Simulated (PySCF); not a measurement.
## Do core-level shifts follow atomic charges?

Compound: C₃H₈GeSi.
Atom-mapped SMILES: `[CH3:1][C:2]#[C:3][SiH2:4][GeH3:5]`

Binding energies: delta-SCF UKS SCAN, pcX-2 on the ionised atom, pcseg-1 elsewhere, spin-free X2C in PySCF 2.14.0. Charges: PBE0/pcSseg-1 ground-state density, for the ionised atom.

| atom | environment | C 1s (eV) | Mulliken (e) | IAO (e) | Hirshfeld (e) | ESP (e) |
| --- | --- | --- | --- | --- | --- | --- |
| C3 | alkyne carbon | 289.58 | -0.415 | -0.381 | -0.188 | -0.456 |
| C2 | alkyne carbon | 290.27 | -0.104 | +0.010 | -0.021 | +0.240 |
| C1 | propargylic carbon | 291.70 | -0.189 | -0.432 | -0.090 | -0.542 |

Q: Give the correlation coefficient and slope of binding energy on charge for each scheme.

A: Mulliken: r = 0.55, slope 3.7 eV per e; Hirshfeld: r = 0.41, slope 5.3 eV per e; ESP: r = -0.30, slope -0.8 eV per e; IAO: r = -0.30, slope -1.4 eV per e. Mulliken charges have the highest r, on only 3 points.

Q: The point-charge model writes a binding energy as kq + V + constant, with V the potential of the other atoms' charges at the site. What does it give with the Mulliken charges?

A: V = Σ 14.40 eV Å × q/r over all other atoms: +2.74 eV at C3, -2.04 eV at C2, +3.85 eV at C1. Fitting binding energy − V to q gives k = 14.9 eV per e and leaves an rms residual of 1.35 eV, against 0.74 eV for the fit on q alone. The model has no term for differences in relaxation between sites.

The unrestricted hole states depart most from a pure doublet (⟨S²⟩ = 0.75; over 0.85 named) for C 1s of C2 (0.86), which makes this value less certain. Isolated species at its PBE0-D3(BJ)/def2-SVP geometry, gas phase.

Time and hardware: of two timed runs behind this (inputs of 13 atoms), the shorter needed 15 s of wall time and the longer 28 s, on one thread of Arm Neoverse V1. For example: PBE0/pcSseg-1 NMR shielding, 15 s. The hosts were shared with other jobs.
